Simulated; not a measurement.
Two structures of CH$_{5}$AlClN, singlet, reached by relaxing down either side of one saddle point (PBE0-D4/def2-TZVP). Energies are electronic, without zero-point energy. Program: an electronic-structure code. Basis: def2-TZVPP and def2-QZVPP. Cores are frozen in the correlated methods. Extrapolation: Hartree–Fock as exp(−7.88 √X), correlation as X^−2.97. First:

Al1  (-0.462, 0.042, -0.402)
C2  (0.809, 1.153, 0.546)
N3  (-0.541, -1.709, -0.243)
H4  (0.061, -2.262, 0.345)
Cl5  (-1.863, 0.903, -1.720)
H6  (0.293, 1.888, 1.171)
H7  (1.432, 1.717, -0.155)
H8  (1.469, 0.567, 1.189)
H9  (-1.197, -2.298, -0.731)
(Å)

Second:

```
9
angstrom
Al -0.9270 -0.3726 -0.8505
C 0.7957 0.7329 0.7102
N -0.5255 -1.9372 -0.4072
H 0.1892 -0.1483 0.9832
Cl -1.6765 1.4535 -1.5246
H 0.3470 1.6562 1.0675
H 1.0135 0.8206 -0.3625
H 1.7564 0.5486 1.1903
H -0.9726 -2.7538 -0.8065
```

Which bonds change from the first to the second?

CH₅AlClN ([CH3][Al]([NH2])[Cl]) → AlNHCl ([NH][Al][Cl]) + CH₄; bonds formed: C2–H4; bonds broken: Al1–C2, N3–H4.

Give the saddle point's structure and its height above each. (Judge from chemistry; the value comes from the calculation.)

By the calculation: 3.361 eV above the first and 0.414 eV above the second (CCSD(T) at an estimated basis limit (MP2 extrapolated from triple and quadruple zeta, plus CCSD(T) − MP2 in triple zeta)).
```
atom    x (Å)    y (Å)    z (Å)
 Al1  -0.8523  -0.0936  -0.7333
  C2   0.7217   0.6385   0.5464
  N3  -0.5284  -1.6608  -0.2334
  H4   0.3806  -0.5865   0.4164
 Cl5  -1.7414   1.5089  -1.7330
  H6   0.0879   1.3294   1.1095
  H7   1.2337   1.1717  -0.2602
  H8   1.5061   0.3130   1.2345
  H9  -0.8078  -2.6208  -0.3470
```

The T1 diagnostic stays at or below 0.020.

Labels in which every atom is bracketed show which atoms are joined, not bond orders.

For scale, one of the runs: CCSD(T)/def2-TZVPP, 216 basis functions, launched by `dft run in.yaml --threads 4 --pin off --events-out ev --progress --plain --max-ram 9574MiB`. Hardware: 4 CPU threads of an Arm Neoverse V2, shared host. Wall time 45 s; peak host memory 3 GiB.
